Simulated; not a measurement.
```xyz
30

C    -4.5372   -1.1661   -0.5364
C    -4.3413    0.0199   -1.2811
C    -3.1143    0.6128   -1.3238
C    -2.0141    0.0555   -0.6258
C    -0.7456    0.6430   -0.6524
C     0.3325    0.1042    0.0264
C     0.1273   -1.0965    0.7773
C     1.2247   -1.6780    1.4895
C     2.4484   -1.1164    1.4668
C     2.7026    0.0857    0.7301
C     3.9841    0.6545    0.7202
C     4.2429    1.8075    0.0185
C     3.2133    2.4221   -0.6957
C     1.9488    1.8782   -0.6978
C     1.6572    0.7035    0.0087
C    -1.1253   -1.6848    0.8094
C    -2.2128   -1.1407    0.1247
C    -3.5012   -1.7301    0.1471
H    -5.5188   -1.6251   -0.5124
H    -5.1750    0.4561   -1.8192
H    -2.9614    1.5229   -1.8944
H    -0.6292    1.5507   -1.2319
H     1.0440   -2.5883    2.0511
H     3.2724   -1.5665    2.0104
H     4.7738    0.1650    1.2805
H     5.2379    2.2371    0.0194
H     3.4075    3.3320   -1.2518
H     1.1708    2.3774   -1.2607
H    -1.2646   -2.5956    1.3839
H    -3.6474   -2.6400    0.7195
```

Total charge 0; spin multiplicity 1.

**Question.** List the CAM-B3LYP/def2-TZVPP orbital energies in eV. (Estimate.)

**Answer.** The calculation gave: Occupied: -279.28, -279.25, -279.20, -279.17, -279.17, -279.15, -278.96, -278.96, -278.96, -278.95, -278.95, -278.94, -278.94, -278.94, -278.94, -278.93, -278.93, -278.91, -26.66, -26.04, -25.10, -24.19, -23.66, -23.10, -22.64, -21.98, -21.50, -19.80, -19.32, -18.92, -18.44, -18.17, -17.09, -16.37, -16.16, -15.61, -15.13, -14.66, -14.44, -13.95, -13.73, -13.58, -13.47, -13.29, -13.12, -12.93, -12.48, -12.42, -12.11, -11.52, -11.28, -11.16, -10.84, -10.56, -10.32, -9.73, -9.02, -8.40, -7.53, -6.84. Lowest empty: -0.78, -0.11, 0.77, 1.23, 1.91, 2.35, 2.47, 2.51.
